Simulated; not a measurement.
Total energies of AlCl2(NCS) (AlCSNCl2) from the program at PBE-D4/def2-TZVP, gas phase (1 Eh = 27.2114 eV = 2625.5 kJ/mol). The reference geometry is relaxed at PBE-D4/def2-SVP.

| state | geometry | energy (Eh) |
| --- | --- | --- |
| charge 0 singlet | reference | -1653.38091 |
| charge 1 doublet | reference | -1653.02975 |
| free Al atom (doublet) | – | -242.22759 |
| free Cl atom (doublet) | – | -459.95840 |
| free N atom (quartet) | – | -54.53214 |
| free C atom (triplet) | – | -37.79597 |
| free S atom (triplet) | – | -397.93833 |

Problem. Work out the vertical ionisation energy to the doublet.

Solution. E(charge 1 doublet) − E(charge 0 singlet) = -1653.02975 − (-1653.38091) = 0.35116 Eh = 9.56 eV. For comparison, −ε of the highest occupied level is 6.65 eV at this level, 2.91 eV less.

Problem. What is the binding energy per atom against free atoms?

Solution. Atoms: 1 × (-242.22759) + 2 × (-459.95840) + 1 × (-54.53214) + 1 × (-37.79597) + 1 × (-397.93833) = -1652.41083 Eh. Binding: -1652.41083 − (-1653.38091) = 0.97008 Eh = 26.40 eV, or 4.40 eV for each of 6 atoms (no zero-point energy, no counterpoise term).

Timing: of two timed runs behind this (PBE-D4/def2-TZVP single point; inputs of 6 atoms), the shorter took 2.3 s of wall time and the longer 5.5 s, on 2 threads of AMD EPYC 7R13. Launch command: `dft run in.yaml --threads 2 --pin off --events-out ev --progress --plain --max-ram 32768MiB --backend cpu`. The hosts were shared with other jobs. The program was a development build.
